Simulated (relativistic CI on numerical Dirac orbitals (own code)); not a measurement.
# Electric-dipole lines of Rg87+

Method of calculation: Dirac-Coulomb-Breit CI, separate exchange-only KLI orbitals for each configuration, a model potential for QED, unscaled Slater integrals (own radial code, finite nucleus).

Configurations in the expansion (outside the closed core [Ne]): 3s²3p⁶3d⁶, 3s²3p⁵3d⁷, 3s²3p⁴3d⁸, 3s3p⁶3d⁷, 3p⁶3d⁸, 3s3p⁵3d⁸, 3s²3p⁶3d⁵4s, 3s²3p⁶3d⁵4p, 3s²3p⁴3d⁷4s, 3s²3p⁶3d⁵4d, 3s²3p⁵3d⁶4s, 3s²3p⁶3d⁵4f, 3s²3p⁴3d⁷4p, 3s²3p⁶3d⁴4s², 3s²3p⁵3d⁶4p, 3s²3p⁴3d⁷4d, 3s²3p⁶3d⁴4s4p, 3s3p⁵3d⁷4s, 3s²3p⁶3d⁵5s, 3s²3p⁵3d⁵4s², 3s²3p⁶3d⁵5p, 3s3p⁶3d⁶4s, 3s²3p⁶3d⁵5f, 3s3p⁶3d⁶4p, 3p⁶3d⁷4s, 3s3p⁶3d⁵4s², 3s²3p⁶3d⁵6s, 3s²3p⁶3d⁵6p, 3p⁶3d⁶4s². Levels of other configurations are missing.

```csv
λ vac (nm),Lower,Upper,A (s⁻¹),log gf,S velocity/length
0.23364,3s²3p⁶3d⁶ ³F4 [1],3s²3p⁵3d⁶4s ³D°3 [361],1.29e+14,-0.13,0.98
0.23511,3s²3p⁶3d⁶ ³F4 [1],3s²3p⁵3d⁶4s ³F°4 [346],1.08e+14,-0.09,0.98
0.23659,3s²3p⁶3d⁶ ³F4 [1],3s²3p⁵3d⁶4s ³F°4 [326],1.39e+14,0.02,0.98
0.23696,3s²3p⁶3d⁶ ³F4 [1],3s²3p⁵3d⁶4s ⁵F°5 [320],8.57e+13,-0.10,0.99
0.23697,3s²3p⁶3d⁶ ³P2 [2],3s²3p⁵3d⁶4s ³D°3 [332],1.78e+14,0.02,0.98
0.23733,3s²3p⁶3d⁶ ³F4 [1],3s²3p⁵3d⁶4s ³G°5 [318],1.55e+14,0.16,0.98
0.25459,3s²3p⁶3d⁶ ³H6 [6],3s²3p⁶3d⁵4p ³H°6 [382],9.36e+13,0.07,0.98
0.37506,3s²3p⁶3d⁶ ¹I6 [21],3s²3p⁵3d⁷ ³G°5 [177],1.47e+14,0.53,0.91
0.37720,3s²3p⁵3d⁷ ³I°7 [51],3s²3p⁴3d⁸ ³H6 [235],2.12e+14,0.77,0.94
0.37771,3s²3p⁶3d⁶ ³H6 [6],3s²3p⁵3d⁷ ³G°5 [152],1.43e+14,0.53,0.91
0.37795,3s²3p⁶3d⁶ ³G5 [7],3s²3p⁵3d⁷ ³G°5 [152],6.52e+13,0.19,0.95
0.37846,3s²3p⁶3d⁶ ⁵D4 [4],3s²3p⁵3d⁷ ³F°4 [151],7.17e+13,0.14,0.94
0.37851,3s²3p⁶3d⁶ ¹G4 [12],3s²3p⁵3d⁷ ³F°3 [156],1.37e+14,0.31,0.92
0.37863,3s²3p⁶3d⁶ ⁵D3 [5],3s²3p⁵3d⁷ ³F°4 [151],6.01e+13,0.07,0.96
0.39540,3s²3p⁵3d⁷ ⁵G°6 [28],3s3p⁶3d⁷ ⁵F5 [157],1.57e+14,0.61,0.95
1.1055,3s²3p⁶3d⁶ ³F4 [1],3s²3p⁵3d⁷ ³D°3 [39],1.26e+13,0.21,0.79
1.1079,3s²3p⁶3d⁶ ³H6 [6],3s²3p⁵3d⁷ ³G°5 [69],1.13e+13,0.36,0.78
1.1085,3s²3p⁶3d⁶ ³G5 [7],3s²3p⁵3d⁷ ³F°4 [70],1.10e+13,0.26,0.78
1.1282,3s²3p⁶3d⁶ ³F4 [1],3s²3p⁵3d⁷ ³F°4 [37],1.03e+13,0.25,0.88
1.1515,3s²3p⁶3d⁶ ³H6 [6],3s²3p⁵3d⁷ ³H°6 [60],6.26e+12,0.21,0.81
```

Terms are leading LS components. Brackets give the number of a level in order of energy, since labels repeat. The list gives strong lines, with weight on those to low levels, among the lowest 400 of 9830 levels, so that lines to higher ones, which can be the strongest, are missing. Levels whose partners in the same complex of configurations lie outside the list can be far off, and so can their lines. Rates are taken at the computed energies, electric ones in the length gauge. A velocity-to-length ratio far from 1 marks an uncertain rate.

At this charge energies of transitions that change n are usually good to better than 1 %, and those within a shell (Δn = 0) to a few per cent.

LS names give the leading component of a level, which can be under half, so a name can repeat, a term be missing and a line seem to break the LS rules.

Cost: the run behind this needed 15 s on one thread (processor not recorded).
